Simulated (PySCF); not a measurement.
## Correlation energy of Rf⁹¹⁺ (rutherfordium, charge +91)

[Ne] 3s2 3p1, 2P determinant. Computed with PySCF 2.14 in an even-tempered Gaussian basis (16 s from 36 bohr⁻², ratio 2.5; 13 p from 47 bohr⁻², ratio 2.5; 4 d from 180 bohr⁻², ratio 2.7; 4 f from 260 bohr⁻², ratio 2.7), with scalar relativity by spin-free X2C-1e. Frozen: 1s2; 11 electrons correlated; the 18 highest virtual orbitals of each spin left out.

| level | correlation energy (mhartree) |
| --- | --- |
| CCSD | -556.70 |
| (T) | -0.12 |
| CCSD(T) | -556.82 |

Diagnostics: T1 = 7.7e-05, D1 = 0.0003, largest double amplitude 0.012.

Question: Is a single reference adequate?

Answer: Yes, within this model without spin-orbit coupling: T1 lies below 0.03 and no double amplitude reaches 0.07.

At this charge the one-electron X2C treatment keeps the bare 1/r₁₂, with no two-electron picture change or Breit term. The effect here is smaller than on the frozen 1s shell; and a scalar Hamiltonian misses the large spin-orbit splitting of the p shells, which matters for ns² → np² pairs.
